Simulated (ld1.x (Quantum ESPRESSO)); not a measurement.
# Logarithmic derivatives: P (Z = 15), ultrasoft

ld1.x (Quantum ESPRESSO) 7.5 input, shortened:

```
&input
   title='P', zed=15., rel=1, dft='PBE', iswitch=3,
   config='[Ne] 3s2 3p2.75'
 /
 &inputp
   pseudotype=3, tm=.true., lloc=-2, rcloc=2.15,
   nlcc=.true., new_core_ps=.true., rcore=1.85,
   which_augfun='PSQ', rmatch_augfun_nc=.true.
 /
4
3S  1  0   2.00   0.00  1.75  1.85  0.0
3S  1  0   0.00  -0.35  1.75  1.85  0.0
3P  2  1   2.75   0.00  1.70  2.25  0.0
3P  2  1   0.00   0.70  1.70  2.25  0.0
 &test
   configts(1)='3s2 3p2.75'
 /
```

The phase is arctan(r·u′/u) with u = r·R(r), unwrapped; energies in Ry, scanned from -3 to 5 Ry. A pole is an energy at which the radial function vanishes at the test radius. The pseudo phase is shifted by a multiple of π to meet the all-electron one at the reference energy, and phase errors are pseudo minus all-electron; the curves can meet again beyond the range given. Levels narrower than the energy grid can be missing from the lists of poles.

```
channel  radius (bohr)  reference energy (Ry)  poles, all-electron  poles, pseudo  unbroken range about the reference energy with phases within 0.05 rad  phase error 1 Ry above the reference energy (rad)
      s           2.46                  -1.19                -0.31          -0.31                                                        the whole range                                             -0.000
      p           2.46                  -0.55                 0.66           0.66                                                              below 3.3                                             +0.000
```

The ghost test of this file was not conclusive. Its overlap operator is not positive definite in a basis up to 400 Ry (lowest eigenvalue p -1.81), so the file is unfit for use: the generalised eigenproblem breaks down once the basis is large enough, and its test numbers describe a broken file.

Phases in the p channel:

```tsv
E (Ry)	all-electron	pseudo
-3.00	1.285	1.286
-2.76	1.266	1.266
-2.52	1.242	1.242
-2.28	1.212	1.212
-2.04	1.172	1.172
-1.80	1.116	1.117
-1.56	1.033	1.034
-1.32	0.897	0.897
-1.08	0.643	0.643
-0.84	0.129	0.130
-0.60	-0.589	-0.589
-0.36	-1.056	-1.056
-0.12	-1.288	-1.288
0.12	-1.418	-1.417
0.36	-1.500	-1.500
0.60	-1.559	-1.559
0.84	-1.605	-1.605
1.08	-1.644	-1.644
1.32	-1.680	-1.679
1.56	-1.714	-1.714
1.80	-1.749	-1.748
2.04	-1.787	-1.785
2.28	-1.831	-1.828
2.52	-1.884	-1.878
2.76	-1.953	-1.942
3.00	-2.049	-2.026
3.24	-2.192	-2.147
3.48	-2.425	-2.331
3.72	-2.811	-2.621
3.96	-3.337	-3.048
4.20	-3.793	-3.516
4.44	-4.079	-3.870
4.68	-4.250	-4.096
4.92	-4.359	-4.239
```

The run behind this took 0.82 s of wall time on one thread (processor not recorded).
